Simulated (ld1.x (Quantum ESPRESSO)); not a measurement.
# radon, TM: configuration errors across variants

* Element: Rn (Z = 86)
* Generator: ld1.x (Quantum ESPRESSO) 7.5
* Type: norm-conserving Troullier–Martins (Kleinman–Bylander form)
* Functional: PBE
* Relativity: scalar-relativistic
* Frozen core: [Xe] 4f14
* Valence charge: 18
* Reference configuration: 5d10 6s2 6p5.5 (charge +0.5)
* Partial waves: 6s (bound): rc 1.60 bohr; 5d (bound): rc 1.25 bohr; 6p (bound): rc 1.90 bohr
* Local potential: the p channel
* Core correction: Bessel-smoothed model core inside 0.80 bohr

All-electron excitation energies from the reference (eV): (1) 5d10 6s2 6p6 -4.846; (2) 5d10 6s2 6p5 6.904; (3) 5d10 6s2 6p4 27.286; (4) 5d10 6s1 6p6 21.877; (5) 5d9 6s2 6p6 48.410; (6) 5d10 6s2 6p2 96.579; (7) 5d10 6s2 6p3 56.991.

Errors AE − PS in meV (a dash: test not solved or not reliable):

```csv
change,(1),(2),(3),(4),(5),(6),(7),bound ghosts
base,+3.0,-2.8,-5.6,-8.5,-305,-1.3,-4.3,none
core correction none,+3.0,-2.8,-5.4,-5.8,-249,+9.4,-2.0,none
core correction Bessel-smoothed model core inside 0.50 bohr,+3.0,-2.8,-5.6,-8.5,-305,-1.3,-4.3,none
core correction Bessel-smoothed model core inside 0.60 bohr,+3.0,-2.7,-5.6,-8.5,-305,-1.3,-4.3,none
core correction Bessel-smoothed model core inside 0.72 bohr,+3.0,-2.8,-5.6,-8.5,-305,-1.3,-4.3,none
core correction Bessel-smoothed model core inside 0.90 bohr,+3.0,-2.8,–,-8.5,-305,-1.3,-4.3,none
core correction Bessel-smoothed model core inside 1.00 bohr,+3.0,-2.8,-5.6,-8.5,-305,-1.3,-4.3,none
core correction Bessel-smoothed model core inside 1.14 bohr,+3.0,-2.8,-5.6,-8.5,-305,-1.3,-4.3,none
core correction Bessel-smoothed model core inside 1.26 bohr,+3.0,-2.8,-5.6,-8.5,-304,-1.3,-4.2,none
core correction Bessel-smoothed model core inside 1.36 bohr,+3.0,-2.8,-5.6,-8.5,-301,-1.2,-4.2,none
```

(1) Give the same row for: core correction Bessel-smoothed model core inside 1.48 bohr.

Answers

(1) +3.0, -2.8, -5.6, -8.5, -295, -1.0, -4.1; bound ghosts: none.

Run times: 11 timed runs behind this took 1.7 to 1.8 s of wall time each (median 1.7 s), on one thread (processor not recorded).
